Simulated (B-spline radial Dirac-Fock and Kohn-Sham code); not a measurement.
## How the binding energies of Pu⁵⁷⁺ add up

System: Pu⁵⁷⁺, 1s2 2s2 2p6 3s2 3p6 3d10 4s2 4p6 4d1; nuclear rms radius 5.8948 fm (A = 244).

The run's input, task.json:

```json
{"items": [{
  "Z": 94,
  "q": 57,
  "cfg": [[1, 0, 2], [2, 0, 2], [2, 1, 6], [3, 0, 2], [3, 1, 6], [3, 2, 10], [4, 0, 2], [4, 1, 6], [4, 2, 1]],
  "A": 244,
  "rrms": 5.8948,
  "do": ["binding"]
}]}
```

Command: `python xray_run.py task.json out`

Model: ΔSCF Dirac-Fock with Breit, self-energy and vacuum polarisation, finite nucleus, configuration average. Program: a B-spline atomic structure program. The model has no electron correlation. Energies are counted from the vacuum level.

All terms are in eV, carry their sign (relaxation lowers the binding energy) and add up to the binding energy; ⟨r⟩ is the mean radius of the orbital in the initial state.

| subshell | −ε (Koopmans) | relaxation | Breit | QED | binding energy | ⟨r⟩ (bohr) |
| --- | --- | --- | --- | --- | --- | --- |
| 1s | 125919.2 | -67.19 | -521.00 | -276.74 | 125054.3 | 0.013 |
| 2s | 26510.3 | -26.40 | -66.85 | -46.53 | 26370.5 | 0.055 |
| 2p1/2 | 25675.3 | -31.89 | -108.62 | -4.15 | 25530.6 | 0.044 |
| 2p3/2 | 21402.4 | -25.95 | -57.66 | -6.21 | 21312.6 | 0.055 |
| 3s | 9094.1 | -6.25 | -14.74 | -11.28 | 9061.8 | 0.140 |
| 3p1/2 | 8724.3 | -7.26 | -23.73 | -1.37 | 8691.9 | 0.132 |
| 3p3/2 | 7690.5 | -5.66 | -12.22 | -1.78 | 7670.8 | 0.149 |
| 3d3/2 | 7123.4 | -7.68 | -10.74 | 0.74 | 7105.8 | 0.129 |
| 3d5/2 | 6916.0 | -7.03 | -7.36 | 0.23 | 6901.9 | 0.134 |
| 4s | 4286.7 | -0.86 | -4.86 | -3.70 | 4277.2 | 0.283 |
| 4p1/2 | 4109.5 | -1.00 | -7.61 | -0.43 | 4100.5 | 0.278 |
| 4p3/2 | 3766.3 | -0.77 | -3.89 | -0.60 | 3761.0 | 0.304 |
| 4d | 3488.7 | -0.86 | -2.51 | 0.12 | 3485.4 | 0.297 |

For the deepest level, K (1s), the Breit terms make up -0.417 % of the binding energy, QED -0.221 % and orbital relaxation -0.054 %.

Spin-orbit splittings: 2p 4218.0 eV, 3p 1021.1 eV, 3d 203.9 eV, 4p 339.5 eV.

Going to the tabulated ground configuration of the next ion removes an electron from N4,5 (4d), computed at 3485.4 eV. NIST lists 3527 ± 6 eV as the ionisation energy of this species (theoretical), +41.57 eV from the computed value. Where a p, d or f shell is open in either ion the computed value averages over both j values and all terms, while the table refers to the lowest levels; that difference holds spin-orbit splitting (largest in heavy or highly charged ions), term energies where several electrons share open shells, and correlation, and it can reach 10 % or more.
